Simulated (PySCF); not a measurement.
Here is a job for PySCF.
```python
from pyscf import gto, scf, mcscf
import numpy

mol = gto.M(
    atom='''
B     0.00000000    0.00000000    0.00000000
H    -0.00000000   -0.00000000   -1.17539427
H     0.00000000    0.00000000    1.17539427
''',
    basis='def2-svp',
    charge=1,
    verbose=3,
)

mf = scf.RHF(mol)
mf.kernel()
mc = mcscf.CASSCF(mf, 5, 4)
mc.fix_spin_(ss=0.0)
mc.kernel()
occ = numpy.linalg.eigvalsh(mc.fcisolver.make_rdm1(mc.ci, mc.ncas, mc.nelecas))[::-1]
ss = mc.fcisolver.spin_square(mc.ci, mc.ncas, mc.nelecas)[0]
print('natural occupations', occ.round(4), ' <S^2>', round(ss, 4))
```

Problem. What is the computed number of basis functions (PySCF with CASSCF(4,5)/def2-SVP)?

Solution. 24

Problem. Predict the natural occupations of the active orbitals from CASSCF(4,5)/def2-SVP.

Solution. 1.99, 1.97, 0.01, 0.01, 0.01

Problem. What is the computed nuclear repulsion energy (CASSCF(4,5)/def2-SVP)?

Solution. 4.7272 Eh

Problem. Estimate the total energy that CASSCF(4,5)/def2-SVP returns for this input.

Solution. -25.469160 Ha
